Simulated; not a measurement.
Computed with an electronic-structure code on PBE0-D4/def2-TZVP structures; ΔE is electronic, products minus reactants. CCSD(T)/CBS adds triple-zeta CCSD(T) − MP2 to the extrapolated MP2 energy (def2 sets, frozen cores). This one scheme is used for every species. Functionals use def2-TZVPP. B3LYP here is the variant with VWN-RPA as its local correlation; programs differ in this. Elements past krypton have def2 core potentials. For Sb outer-core shells are correlated without core-valence functions, which leaves a few kJ/mol of doubt a bond. One conformer a species, not always the lowest.

Reaction (ligand exchange at the Sb–C bond): `[NH2][SbH][CH2]O` + NH₃ → `[NH2][SbH][NH2]` + CH₃OH

`[NH2][SbH][CH2]O`:

```xyz
10

N     0.828   -1.435   -0.997
Sb    1.287    0.402   -0.243
C    -0.647    0.697    0.686
O    -0.524    0.304    2.037
H     0.297   -1.406   -1.858
H     1.658   -1.991   -1.161
H     0.795    1.325   -1.614
H    -1.361    0.075    0.134
H    -0.934    1.751    0.582
H    -1.399    0.278    2.434
```

NH₃:

Cartesian coordinates in Å:
```
N 0.178 -0.071 0.207
H 0.149 -0.774 -0.521
H -0.768 0.043 0.549
H 0.441 0.802 -0.235
```

`[NH2][SbH][NH2]`:

Z-matrix (Å, degrees):
```
N
Sb 1 2.033
H 1 1.011 2 112.9
H 1 1.011 2 113.0 3 -123.4
N 2 2.021 1 93.7 3 -126.1
H 2 1.729 1 90.0 3 -26.4
H 5 1.011 2 114.2 1 -172.4
H 5 1.011 2 115.1 1 59.6
```

CH₃OH:

```xyz
6

C     0.168    0.285   -0.132
O    -0.836   -0.699   -0.034
H    -0.094    0.925   -0.975
H     1.158   -0.145   -0.327
H     0.228    0.912    0.766
H    -0.624   -1.277    0.702
```

| level | ΔE (eV) |
| --- | --- |
| B3LYP | -0.24 |
| MP2/def2-TZVPP | -0.18 |
| CCSD(T)/def2-TZVPP | -0.18 |
| MP2/CBS(def2) | -0.18 |

(1) What does CCSD(T)/CBS give? (Estimate.)

Largest T1 diagnostic among the species: 0.014.

Results:

(1) Computed: -0.18 eV. The listed levels differ from it by -0.06, 0.00, 0.00, 0.00 eV.

The D4 term adds +0.04 eV with B3LYP and +0.02 eV with PBE0; it sums over pairs of atoms, weighted by their polarisabilities, and B3LYP, whose exchange is more repulsive, gets the larger term. In def2-TZVPP, CCSD(T) changes the Hartree–Fock value by +0.12 eV (the triples alone add +0.01 eV) and MP2 changes it by +0.12 eV.

CCSD(T)/CBS has its own doubt, a few kJ/mol and more with outer-core shells, so smaller differences from it don't rank the levels.

Wall-clock times of runs on species here (4 to 10 atoms): PBE0-D4/def2-TZVPP single point (4 runs), 0.46 to 2.9 s each on 2 to 4 threads; PBE0-D4/def2-TZVP relaxation (4 runs), 2.4 to 29 s each on 2 to 4 threads; PBE0-D4/def2-TZVP vibrational analysis (3 runs), 7.5 to 99 s each on 2 threads; CCSD(T)/def2-TZVPP single point (4 runs), 1.6 s to 2.6 min each on 2 to 4 threads. They ran on AMD EPYC 7R13 or Arm Neoverse V1 (where recorded). Some hosts were shared with other jobs. The program was a development build.
